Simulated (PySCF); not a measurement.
Finite-field polarisability of Fe (iron, neutral)

[Ar] 3d6 4s2, high-spin 5D determinant. Calculation: PySCF 2.14, in aug-cc-pVDZ (7s6p4d2f, 59 functions); no relativity, point nucleus. Frozen: [Ar]. Energy changes in a uniform field (μhartree):

| axis | F (au) | HF | MP2 | CCSD | CCSD(T) |
| --- | --- | --- | --- | --- | --- |
| x | 0.0015 | -94.633 | -51.847 | -71.962 | -70.675 |
| x | 0.003 | -378.942 | -208.286 | -288.073 | -282.903 |
| z | 0.0015 | -99.377 | -32.643 | -74.059 | -73.099 |
| z | 0.003 | -397.696 | -137.217 | -296.585 | -292.670 |

By symmetry the remaining axis equals x.

Task: Derive α along x at CCSD(T) from the two fields.

Result: With ΔE = −αF²/2 − γF⁴/24, α = −(16 ΔE(F) − ΔE(2F))/(6F²) = 62.81 bohr³.

Task: And the mean polarisability at each level?

Result: The components xx, yy, zz at CCSD(T) are 62.81, 62.81, 64.96, the third axis being equal by symmetry to one of the two computed. Means: HF 85.50, MP2 40.19, CCSD 64.57, CCSD(T) 63.52 bohr³. Reference: 62 ± 4 bohr³ (recommended; Schwerdtfeger and Nagle, table of static dipole polarizabilities (2023 update)).

A double-zeta set is small for polarisabilities.
